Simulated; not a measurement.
Species: Md4+. Configuration: [Rn] 5f11.

All-electron calculation, Dirac Kohn-Sham, PBE, spin-unpolarised, spherical densities, finite nucleus; open shells fill j = l - 1/2 first; Fermi nuclear charge, rms radius 5.89 fm (estimated from 0.836 A^(1/3) + 0.57 fm). Program: a radial shooting solver on a logarithmic mesh with Libxc functionals.

Energy parts (Ry):
part                        energy
total                  -71615.8263
kinetic                 92842.5418
electron-nucleus      -189334.6494
Hartree                 26016.8138
exchange-correlation    -1140.5324

Orbitals (lengths in bohr, moments of r in powers of bohr):
| orbital | occ. | eigenvalue (Ry) | <1/r> |
|---|---|---|---|
| 1s1/2 | 2 | -10717.03 | 146.4 |
| 2s1/2 | 2 | -2079.205 | 37.89 |
| 2p1/2 | 2 | -2015.023 | 37.99 |
| 2p3/2 | 4 | -1562.408 | 25.42 |
| 3s1/2 | 2 | -542.5109 | 13.61 |
| 3p1/2 | 2 | -512.3548 | 13.55 |
| 3p3/2 | 4 | -405.5505 | 10.21 |
| 3d3/2 | 4 | -358.0870 | 10.11 |
| 3d5/2 | 6 | -337.7285 | 9.509 |
| 4s1/2 | 2 | -147.9046 | 5.839 |
| 4p1/2 | 2 | -133.7593 | 5.737 |
| 4p3/2 | 4 | -104.6339 | 4.594 |
| 4d3/2 | 4 | -82.31874 | 4.422 |
| 4d5/2 | 6 | -77.17779 | 4.209 |
| 4f5/2 | 6 | -47.77523 | 3.974 |
| 4f7/2 | 8 | -46.33842 | 3.894 |
| 5s1/2 | 2 | -36.79452 | 2.657 |
| 5p1/2 | 2 | -30.89537 | 2.547 |
| 5p3/2 | 4 | -23.27575 | 2.108 |
| 5d3/2 | 4 | -14.62845 | 1.892 |
| 5d5/2 | 6 | -13.49920 | 1.806 |
| 5f5/2 | 6 | -3.93458 | 1.333 |
| 5f7/2 | 5 | -3.75916 | 1.297 |
| 6s1/2 | 2 | -7.86818 | 1.125 |
| 6p1/2 | 2 | -6.03470 | 1.013 |
| 6p3/2 | 4 | -4.72906 | 0.8339 |

The highest occupied level is 5f7/2 at -51.146 eV. The electron density at the nucleus is 1.328e+07 e/bohr^3. Summed over all electrons, <r^2> = 44.07 bohr^2, which gives a Langevin (diamagnetic) susceptibility term of -34.9 x 10^-6 cm^3/mol. For comparison, the ionisation energy in NIST's Atomic Spectra Database is 54 eV (theoretical). In exact Kohn-Sham theory the highest level is minus the ionisation energy, but local and semilocal functionals leave it too shallow, through self-interaction and a potential that decays too fast; potentials with the right tail come closer. The density falls to 0.001 e/bohr^3 at r = 3.15 bohr.

Beside tabulated values, note that spin-unpolarised runs miss the spin-polarisation part of the exchange energy of open shells.

Cost: the run behind this took 0.2 s of wall time on one thread (processor not recorded).
